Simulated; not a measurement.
Results of a calculation; reference values are marked as such.
Valence configurations of the lawrencium ion Lr+ (all share [Rn]). Code: a radial shooting solver on a logarithmic mesh with Libxc functionals. Model: Dirac Kohn-Sham, BLYP, spin-unpolarised, spherical densities, finite nucleus; open shells are shared between the two j in proportion to 2j + 1; Fermi nuclear charge, rms radius 5.95 fm (estimated from 0.836 A^(1/3) + 0.57 fm). Energies are relative to 5f14 7s2; eigenvalues in eV.

valence               E (eV)  e(5f5/2)  e(5f7/2)  e(6d3/2)  e(6d5/2)  e(7p1/2)
5f14 7s2               0.000   -20.680   -18.026         -         -         -
5f13.5 6d0.5 7s2       6.053   -23.360   -20.647    -9.323    -8.344         -
5f14 6d2               7.154   -18.570   -15.921    -7.331    -6.577         -
5f14 7p2              11.222   -24.183   -21.522         -         -    -8.827
5f13 7s2 7p1          16.581   -29.321   -26.544         -         -    -8.883
5f12 6d2 7s2          30.085   -31.351   -28.466   -11.462   -10.189         -
5f11.5 6d2.5 7s2      40.092   -34.021   -31.079   -12.134   -10.766         -
5f10.5 6d2.5 7s2 7p1  69.267   -42.907   -39.844   -16.008   -14.313    -9.767
5f9.5 6d2.5 7s2 7p2   106.15   -52.070   -48.886   -20.009   -17.993   -11.312
5f9.5 6d1.5 7s2 7p3   116.31   -55.746   -52.552   -22.600   -20.449   -12.532

NIST lists [Rn] 5f14 7s2 as the ground configuration; this level of theory agrees among the configurations tried. The energies are those of spherical spin-averaged densities, not of single terms.

Run times: 10 timed runs behind this needed 0.21 to 0.27 s of wall time each (median 0.23 s), on one thread (processor not recorded).
